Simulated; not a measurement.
`CB(Cl)Cl` + H₂Se → `CB(Cl)[SeH]` + HCl  (ligand exchange at a B–Cl bond)

Isolated molecules relaxed with PBE0-D4/def2-TZVP; ΔE leaves out vibrations. CCSD(T)/CBS adds triple-zeta CCSD(T) − MP2 to the extrapolated MP2 energy (def2 sets, frozen cores). This one scheme is used for every species. Functionals use def2-TZVPP. HSE06 is defined as in plane-wave codes. For Se outer-core shells are correlated without core-valence functions, which leaves a few kJ/mol of doubt a bond. Scalar relativity is left out up to krypton. One conformer a species, not always the lowest.

`CB(Cl)Cl`:

```xyz
7

C     0.565    0.503    0.033
B    -0.607   -0.507   -0.077
Cl   -0.403   -2.049   -0.882
Cl   -2.167   -0.169    0.643
H     1.118    0.273    0.953
H     1.273    0.413   -0.791
H     0.221    1.535    0.121
```

H₂Se:

```xyz
3

Se   -0.206   -0.437   -0.484
H     1.048   -0.234    0.250
H    -0.842    0.672    0.235
```

`CB(Cl)[SeH]`:

```xyz
8

C    -0.455    0.256   -0.774
B     0.465   -0.546    0.191
Cl    1.310   -1.974   -0.401
Se    0.791   -0.117    2.045
H     0.131    0.606   -1.630
H    -1.223   -0.408   -1.186
H    -0.946    1.114   -0.315
H    -0.074    1.070    2.069
```

HCl:

Z-matrix (Å, degrees):
```
Cl
H 1 1.279
```

```json
{"level": "PBE-D4", "ΔE (kJ/mol)": "14.8", "difference from CCSD(T)/CBS": "2.2"}
{"level": "BLYP-D4", "ΔE (kJ/mol)": "17.8", "difference from CCSD(T)/CBS": "5.2"}
{"level": "r2SCAN-D4", "ΔE (kJ/mol)": "18.1", "difference from CCSD(T)/CBS": "5.5"}
{"level": "BHLYP-D4", "ΔE (kJ/mol)": "19.6", "difference from CCSD(T)/CBS": "7.0"}
{"level": "CAM-B3LYP-D4", "ΔE (kJ/mol)": "21.6", "difference from CCSD(T)/CBS": "9.0"}
{"level": "ωB97X-V", "ΔE (kJ/mol)": "20.5", "difference from CCSD(T)/CBS": "7.9"}
{"level": "PBE", "ΔE (kJ/mol)": "17.2", "difference from CCSD(T)/CBS": "4.6"}
{"level": "r2SCAN", "ΔE (kJ/mol)": "18.7", "difference from CCSD(T)/CBS": "6.1"}
{"level": "r2SCAN0", "ΔE (kJ/mol)": "18.9", "difference from CCSD(T)/CBS": "6.3"}
{"level": "HSE06", "ΔE (kJ/mol)": "17.7", "difference from CCSD(T)/CBS": "5.1"}
{"level": "BHLYP", "ΔE (kJ/mol)": "23.8", "difference from CCSD(T)/CBS": "11.2"}
{"level": "CAM-B3LYP", "ΔE (kJ/mol)": "24.0", "difference from CCSD(T)/CBS": "11.4"}
{"level": "CCSD/def2-SVP", "ΔE (kJ/mol)": "30.6", "difference from CCSD(T)/CBS": "18.0"}
{"level": "MP2/def2-QZVPP", "ΔE (kJ/mol)": "11.5", "difference from CCSD(T)/CBS": "-1.1"}
{"level": "MP2/CBS(def2)", "ΔE (kJ/mol)": "10.7", "difference from CCSD(T)/CBS": "-1.9"}
{"level": "CCSD/CBS(def2)", "ΔE (kJ/mol)": "14.2", "difference from CCSD(T)/CBS": "1.6"}
{"level": "CCSD(T)/CBS", "ΔE (kJ/mol)": "12.6", "difference from CCSD(T)/CBS": "0"}
```

Largest T1 diagnostic among the species: 0.011.

Leaving LDA and LC-ωPBE aside and taking each functional with its dispersion term where it has one, the values, not all of them listed here, spread over 8.1 kJ/mol, from revPBE-D4 to B97M-V. In def2-TZVPP, CCSD(T) changes the Hartree–Fock value by −13.6 kJ/mol (the triples alone add −1.6 kJ/mol) and MP2 changes it by −15.5 kJ/mol. The D4 term adds −4.0 kJ/mol with B3LYP and −2.2 kJ/mol with PBE0; it sums over pairs of atoms, weighted by their polarisabilities, and B3LYP, whose exchange is more repulsive, gets the larger term.

B3LYP here is the variant with VWN-RPA as its local correlation; programs differ in this.

CCSD(T)/CBS has its own doubt, a few kJ/mol and more with outer-core shells, so smaller differences from it don't rank the levels.

Wall times of runs on species here (2 to 8 atoms): revPBE-D4/def2-TZVPP single point (4 runs), 0.2 to 1.8 s each; PBE-D4/def2-TZVPP single point (4 runs), 0.25 to 2 s each; CAM-B3LYP-D4/def2-TZVPP single point (4 runs), 0.25 to 3 s each; wB97X-V/def2-TZVPP single point (4 runs), 0.6 to 6.5 s each; PBE0-D4/def2-TZVP relaxation (4 runs), 0.65 to 51 s each; PBE0-D4/def2-TZVP vibrational analysis (4 runs), 1.5 to 99 s each. They ran on 2 to 4 threads of AMD EPYC 7R13 or Arm Neoverse V1 (where recorded). Some hosts were shared, and the program was a development build.
